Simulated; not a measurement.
The same path of Cl4H2NTa + H2 (10 atoms, charge 0, multiplicity 1) was run 3 times with different band settings. Lost on the way: H9–H10. Made: Ta1–H9, N2–H10.

Method: RKS PBE0-D4/def2-SVP.

Relaxed end points:

```xyz
10
Properties=species:S:1:pos:R:3
Ta -0.040 0.398 0.012
N 1.905 0.354 0.134
H 2.417 0.455 1.006
H 2.516 0.206 -0.664
Cl 0.010 0.722 2.323
Cl 0.283 0.051 -2.272
Cl -1.072 2.425 -0.344
Cl -1.233 -1.563 0.228
H 1.483 -3.106 0.715
H 2.220 -2.922 0.738
```

```xyz
10
Properties=species:S:1:pos:R:3
Ta -0.141 -0.405 0.165
N 2.188 -0.083 0.191
H 2.539 -0.146 1.148
H 2.453 0.832 -0.180
Cl 0.016 0.043 2.449
Cl 0.269 -1.324 -1.939
Cl 0.079 1.840 -0.521
Cl -2.317 -1.109 0.257
H 0.742 -1.828 0.665
H 2.662 -0.800 -0.360
```

Common settings: optimiser quadratic models (default); start path through a guess of the saddle point; force threshold 0.05 eV/Å; end points relaxed.

| run | movable images | climbing image | spring | iteration limit |
| --- | --- | --- | --- | --- |
| 1 | 9 | yes | 5.0 eV/Å² | 41 |
| 2 | 2 | no | 5.0 eV/Å² | 60 |
| 3 | 9 | yes | 0.5 eV/Å² | 45 |

(1) What does each run give, and how far can it be trusted?

Answers

(1) Run 1: converged after 17 iterations, highest image 0.942 eV above the first end. A vibrational analysis at the climbing image gives one clearly imaginary mode, 1291i cm⁻¹: a first-order saddle point.
Run 2: converged after 11 iterations, highest image 0.144 eV above the first end. No image climbed, so the highest image needn't sit at the top of the path. A band with more images between the same ends climbed to 0.94 eV, so this one has probably stepped over the top. So few images can step over the top or miss a turn of the path.
Run 3: converged after 17 iterations, highest image 0.942 eV above the first end. Another band between the same ends (9 images) ends at a top of the same energy, where a vibrational analysis finds 1 clearly imaginary mode.
The orbitals stay closed-shell, which can raise the energy where a bond breaks towards radicals; this wasn't checked here.

Wall-clock times: PBE0-D4/def2-SVP relaxation (2 runs, 10 atoms), 65 s to 1.7 min each; PBE0-D4/def2-SVP vibrational analysis, 2.5 min; PBE0-D4/def2-SVP path search (3 runs, 10 atoms), 97 s to 10 min each. They ran on 4 threads of Arm Neoverse V2. Launch command: `dft run input.yaml --threads 4 --pin off --max-ram 5120MiB --backend cpu --events-out ev --progress --plain --runs-dir out`. The times give a sense of scale, and aren't a controlled comparison. The hosts were shared, so the times are rough. The program was a development build.
